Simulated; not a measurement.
Calculated with an electronic-structure code (gas phase, PBE0-D4/def2-TZVP geometries, no zero-point term in ΔE). CBS: MP2 limit from def2 TZ/QZ plus the TZ coupled-cluster correction, frozen cores. This one scheme is used for every species. Functionals use def2-TZVPP. Each species was taken in one conformer, which may not be the lowest.

`BOCN` + H₂ → `BOC` + NH₃  (hydrogenolysis of a C–N bond)

CCSD(T)/CBS gives -62.3 kJ/mol.

Task: Another level gave -59.1 kJ/mol. Which?
A. B97M-V/def2-TZVPP
B. PBE-D4/def2-TZVPP
C. ωB97M-V/def2-TZVPP
D. LDA (SPW92)/def2-TZVPP

Result: C. ωB97M-V -59.1, B97M-V -64.3, LDA (SPW92) -46.8, PBE-D4 -54.1 kJ/mol.

Task: What do rigid-rotor, harmonic-oscillator terms from PBE0-D4/def2-TZVP frequencies (298.15 K, 1 bar) make of the CCSD(T)/CBS value? (Estimate.)

Result: the program gave: ΔZPE = +16.2 kJ/mol, ΔH = -47.1 kJ/mol, ΔS = 34 J/(mol·K), ΔG = -57.2 kJ/mol.

Largest T1 diagnostic among the species: 0.014.

At CCSD(T), def2-SVP lies +11.2 kJ/mol from the extrapolated value and def2-TZVPP +1.4 kJ/mol. Leaving LDA and LC-ωPBE aside and taking each functional with its dispersion term where it has one, the values, not all of them listed here, spread over 14.2 kJ/mol, from B97M-V to revPBE-D4. LDA lies +11.0 kJ/mol from PBE without D4.

CCSD(T)/CBS has its own doubt, a few kJ/mol and more with outer-core shells, so smaller differences from it don't rank the levels.

Wall-clock times of runs on species here (2 to 10 atoms): CCSD(T)/def2-SVP single point (4 runs), 0.1 to 3.7 s each; PBE0-D4/def2-TZVP vibrational analysis (4 runs), 0.15 s to 2 min each. They ran on 2 to 4 threads of AMD EPYC 7R13 or Arm Neoverse V1 (where recorded). Some hosts were shared, so the times are rough. The program was a development build.
